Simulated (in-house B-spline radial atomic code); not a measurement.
Ionisation energies along the 5-electron series, configuration [He] 2s2 2p1, as differences of self-consistent energies. Dirac energy differences include first-order Breit, QED and recoil terms. NIST's values go from ground level to ground level; the uncertainty of those that are theory runs from under 0.1 % in few-electron ions to several per cent in heavy many-electron ones. Computed with a radial B-spline atomic code at the basis-set limit: Dirac-Hartree-Fock, average of the configuration, finite nuclei.

```
  ion  configuration after  ionisation energy (eV)  IE/(q+1)² (eV)  Breit and QED recoil part (eV)  tabulated value (eV)    tabulated kind  computed minus tabulated (eV)
Np88+             [He] 2s2                 29625.6          3.7401                         -49.551                 32500  tabulated theory                          -2874
Pu89+             [He] 2s2                       ?               ?                               ?                     ?  tabulated theory                              ?
Am90+             [He] 2s2                 31088.9          3.7542                          -53.66                 34300  tabulated theory                          -3211
Cm91+             [He] 2s2                 31838.5          3.7616                         -55.825                 35200  tabulated theory                          -3361
Bk92+             [He] 2s2                       ?               ?                               ?                     ?  tabulated theory                              ?
Cf93+             [He] 2s2                 33374.7          3.7771                         -60.397                 37100  tabulated theory                          -3725
```

Problem. Fill in the row of Pu89+.

Solution. ionisation energy (eV): 30351.4; IE/(q+1)² (eV): 3.7471; Breit and QED recoil part (eV): -51.57; tabulated value (eV): 33400; computed minus tabulated (eV): -3049.

Problem. Fill in the row of Bk92+.

Solution. ionisation energy (eV): 32600.4; IE/(q+1)² (eV): 3.7693; Breit and QED recoil part (eV): -58.07; tabulated value (eV): 36200; computed minus tabulated (eV): -3600.

Where a p, d or f electron is removed, the computed value is a mean over both j, so part of the spin-orbit splitting enters the gap to the tabulated one, beside averaging over terms, missing correlation and the tabulated value's own uncertainty.

Cost: 12 timed runs behind this took 0.15 to 0.66 s of wall time each (median 0.3 s), on one thread (processor not recorded).
